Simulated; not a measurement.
The numbers below are computed, except where a source is named.
Hs, 108 electrons, occupied as [Rn] 5f14 6d(up 3.5, down 2.5) 7s2 (fractional occupations, a model configuration). Code: a radial shooting solver on a logarithmic mesh with Libxc functionals. Model: scalar-relativistic Kohn-Sham, PBE, spin-polarised, spherical densities, finite nucleus; Fermi nuclear charge, rms radius 5.97 fm (estimated from 0.836 A^(1/3) + 0.57 fm).

Radial electron density D(r) = 4 pi r^2 rho(r):

r (bohr),D(r) (e/bohr),spin D(r)
0.00102,55.56,0.00000343
0.001197,65.26,0.00000375
0.001393,75.51,0.00000391
0.001635,87.30,0.00000382
0.001918,99.95,0.00000326
0.002233,112.5,0.00000201
0.002621,125.7,-5.24e-07
0.003051,137.8,-0.00000469
0.003581,149.3,-0.0000119
0.004202,158.5,-0.0000233
0.004892,164.5,-0.0000396
0.00574,167.1,-0.0000647
0.006736,165.5,-0.000100
0.007842,160.6,-0.000145
0.009203,153.2,-0.000202
0.01071,146.0,-0.000259
0.01257,141.6,-0.000301
0.01475,143.5,-0.000276
0.01718,153.3,-0.000104
0.02016,171.8,0.000391
0.02347,193.5,0.00139
0.02754,213.9,0.00335
0.03232,223.5,0.00664
0.03762,218.4,0.0113
0.04415,200.9,0.0176
0.05181,182.4,0.0245
0.06031,177.1,0.0296
0.07078,190.2,0.0303
0.0824,211.4,0.0243
0.09669,221.6,0.0115
0.1135,205.0,-0.00142
0.1321,173.1,-0.00380
0.155,149.7,0.0111
0.1819,153.6,0.0368
0.2118,168.4,0.0506
0.2485,164.5,0.0369
0.2893,132.7,0.00841
0.3395,91.20,0.00245
0.3984,68.54,0.0459
0.4638,66.50,0.101
0.5443,67.61,0.105
0.6337,60.54,0.0431
0.7436,46.92,-0.0196
0.8727,34.11,0.0217
1.016,25.22,0.183
1.192,18.31,0.411
1.399,12.85,0.586
1.629,8.885,0.635
1.911,5.982,0.567
2.225,4.139,0.434
2.611,2.759,0.280
3.064,1.712,0.153
3.567,0.9741,0.0717
4.186,0.4648,0.0259
4.912,0.1875,0.00694
5.719,0.06635,0.00117
6.711,0.01786,-0.0000892
7.813,0.004035,-0.000119
9.169,0.0006372,-0.0000379

D(r) has 5 maxima, at r = 0.00588, 0.0331, 0.0952, 0.226, 0.523 bohr, and minima at 0.0131, 0.0584, 0.164, 0.439 bohr, inside which lie 1.78, 10.54, 30.35, 63.01 electrons.

Run time: the calculation behind this needed 0.35 s of wall time on one thread (processor not recorded).
